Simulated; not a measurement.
Problem. Ac83+, 6 electrons, occupied as [He] 2s2 2p2 (the NIST ground configuration). Method: non-relativistic Kohn-Sham, LB94 model potential, spin-polarised, spherical densities, point nucleus; open shells are filled with parallel spins first (spin-orbit coupling, left out, can overturn this in heavy ions); relativity is left out, which matters for an element this heavy; computed with a radial shooting solver on a logarithmic mesh with Libxc functionals. Some entries of the table are withheld. Estimate them.

orbital  occ.  eigenvalue (eV)  <r> (bohr)  <r^2> (bohr^2)
1s down     1        -103928.0     0.01695       0.0003832
1s up       1        -103909.1     0.01695       0.0003835
2s up       1        -24935.05         (1)             (2)
2s down     1        -24845.87         (3)             (4)
2p up       2        -24665.54     0.05793        0.004036
2p down     0        -24580.72     0.05795        0.004041

Solution. 
(1) 2s up <r> (bohr): 0.06904
(2) 2s up <r^2> (bohr^2): 0.005565
(3) 2s down <r> (bohr): 0.06914
(4) 2s down <r^2> (bohr^2): 0.005580

Cost: the calculation behind this took 0.06 s of wall time on one thread (processor not recorded).
